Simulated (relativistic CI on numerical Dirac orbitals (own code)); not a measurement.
**Inner-shell lines of Ho⁵⁴⁺**

Calculated at this level of theory: Dirac-Coulomb-Breit CI, orbitals from a KLI potential per configuration, model QED (radiative potential, 1s self-energy scaled to tabulated hydrogen-like ionisation energies), unscaled Slater integrals (own radial code, finite nucleus).

CI space (outside the closed core 1s2 2s2): 2p⁶3s²3p, 2p⁵3s²3p3d, 2p⁵3s²3p4s, 2p⁵3s²3p4d, 2p⁵3s3p²4s, 2p⁶3s3p². Levels of other configurations are missing.

The table holds the strongest lines. The upper levels have an inner-shell vacancy. Auger decay, open to those above the ionisation limit, is not computed, and radiative decays to configurations outside the model are missing too. Absolute energies can be off by a few tenths of a per cent, so close lines can change order. LS names give the leading component, which can be well under half, for lower levels too. Brackets number the levels in order of energy.

| λ (Å) | Upper | Lower | A (s⁻¹) | gA (s⁻¹) |
| --- | --- | --- | --- | --- |
| 1.72179 | 2p⁵3s²3p3d ²D5/2 [39] | 2p⁶3s²3p ²P°3/2 [3] | 4.06e+13 | 2.43e+14 |
| 1.71939 | 2p⁵3s²3p3d ²P3/2 [42] | 2p⁶3s²3p ²P°3/2 [3] | 5.31e+13 | 2.12e+14 |
| 1.71805 | 2p⁵3s²3p3d ²D3/2 [43] | 2p⁶3s²3p ²P°3/2 [3] | 7.35e+13 | 2.94e+14 |
| 1.71707 | 2p⁵3s²3p3d ²P1/2 [45] | 2p⁶3s²3p ²P°3/2 [3] | 1.25e+14 | 2.50e+14 |
| 1.71467 | 2p⁵3s²3p3d ²D5/2 [47] | 2p⁶3s²3p ²P°3/2 [3] | 4.01e+14 | 2.41e+15 |
| 1.71188 | 2p⁵3s²3p3d ²P1/2 [24] | 2p⁶3s²3p ²P°1/2 [1] | 1.77e+15 | 3.53e+15 |
| 1.71173 | 2p⁵3s²3p3d ²D3/2 [25] | 2p⁶3s²3p ²P°1/2 [1] | 1.71e+15 | 6.83e+15 |
| 1.71051 | 2p⁵3s²3p3d ²D5/2 [49] | 2p⁶3s²3p ²P°3/2 [3] | 1.21e+15 | 7.23e+15 |
| 1.70999 | 2p⁵3s²3p3d ²P3/2 [50] | 2p⁶3s²3p ²P°3/2 [3] | 1.63e+15 | 6.52e+15 |
| 1.70897 | 2p⁵3s²3p3d ²S1/2 [51] | 2p⁶3s²3p ²P°3/2 [3] | 1.63e+15 | 3.27e+15 |
| 1.70558 | 2p⁵3s²3p3d ²D5/2 [52] | 2p⁶3s²3p ²P°3/2 [3] | 1.08e+14 | 6.48e+14 |
| 1.54426 | 2p⁵3s²3p3d ⁴D3/2 [62] | 2p⁶3s²3p ²P°3/2 [3] | 6.67e+13 | 2.67e+14 |
| 1.54261 | 2p⁵3s²3p3d ²D3/2 [54] | 2p⁶3s²3p ²P°1/2 [1] | 8.09e+14 | 3.24e+15 |
| 1.54052 | 2p⁵3s²3p3d ²P3/2 [65] | 2p⁶3s²3p ²P°3/2 [3] | 1.01e+15 | 4.02e+15 |
| 1.53976 | 2p⁵3s²3p3d ²D5/2 [66] | 2p⁶3s²3p ²P°3/2 [3] | 9.77e+14 | 5.86e+15 |
| 1.53934 | 2p⁵3s²3p3d ⁴P1/2 [67] | 2p⁶3s²3p ²P°3/2 [3] | 1.09e+15 | 2.18e+15 |
| 1.53888 | 2p⁵3s²3p3d ²P1/2 [55] | 2p⁶3s²3p ²P°1/2 [1] | 1.10e+15 | 2.21e+15 |
| 1.53693 | 2p⁵3s²3p3d ²D3/2 [56] | 2p⁶3s²3p ²P°1/2 [1] | 2.79e+14 | 1.11e+15 |
| 1.53113 | 2p⁵3s²3p3d ²D5/2 [72] | 2p⁶3s²3p ²P°3/2 [3] | 7.99e+13 | 4.79e+14 |
| 1.3609 | 2p⁵3s3p²4s ⁴D°7/2 [114] | 2p⁶3s3p² ²D5/2 [5] | 2.47e+13 | 1.97e+14 |
| 1.32271 | 2p⁵3s²3p4d ²D5/2 [149] | 2p⁶3s²3p ²P°3/2 [3] | 2.17e+14 | 1.30e+15 |
| 1.32242 | 2p⁵3s²3p4d ²D3/2 [103] | 2p⁶3s²3p ²P°1/2 [1] | 6.25e+14 | 2.50e+15 |
| 1.32239 | 2p⁵3s²3p4d ²P1/2 [104] | 2p⁶3s²3p ²P°1/2 [1] | 6.31e+14 | 1.26e+15 |
| 1.32228 | 2p⁵3s²3p4d ²P3/2 [153] | 2p⁶3s²3p ²P°3/2 [3] | 3.11e+14 | 1.25e+15 |
| 1.32157 | 2p⁵3s²3p4d ²S1/2 [154] | 2p⁶3s²3p ²P°3/2 [3] | 6.41e+14 | 1.28e+15 |
| 1.32145 | 2p⁵3s²3p4d ²P3/2 [155] | 2p⁶3s²3p ²P°3/2 [3] | 3.02e+14 | 1.21e+15 |
| 1.32134 | 2p⁵3s²3p4d ²D5/2 [156] | 2p⁶3s²3p ²P°3/2 [3] | 3.10e+14 | 1.86e+15 |
| 1.31527 | 2p⁵3s²3p4d ²D5/2 [158] | 2p⁶3s²3p ²P°3/2 [3] | 1.06e+14 | 6.35e+14 |
| 1.2137 | 2p⁵3s²3p4d ²D3/2 [185] | 2p⁶3s²3p ²P°1/2 [1] | 1.83e+14 | 7.33e+14 |
| 1.2134 | 2p⁵3s²3p4d ²P1/2 [186] | 2p⁶3s²3p ²P°1/2 [1] | 2.69e+14 | 5.37e+14 |
| 1.21233 | 2p⁵3s²3p4d ²P3/2 [215] | 2p⁶3s²3p ²P°3/2 [3] | 3.33e+14 | 1.33e+15 |
| 1.21221 | 2p⁵3s²3p4d ²D5/2 [216] | 2p⁶3s²3p ²P°3/2 [3] | 3.62e+14 | 2.17e+15 |
| 1.21221 | 2p⁵3s²3p4s ²P1/2 [190] | 2p⁶3s²3p ²P°1/2 [1] | 1.13e+14 | 2.27e+14 |
| 1.21185 | 2p⁵3s²3p4d ⁴P1/2 [217] | 2p⁶3s²3p ²P°3/2 [3] | 3.65e+14 | 7.30e+14 |
| 1.20885 | 2p⁵3s²3p4d ²D3/2 [194] | 2p⁶3s²3p ²P°1/2 [1] | 1.60e+14 | 6.41e+14 |

Timing: the calculation behind this needed 0.32 s of wall time on one thread (processor not recorded).
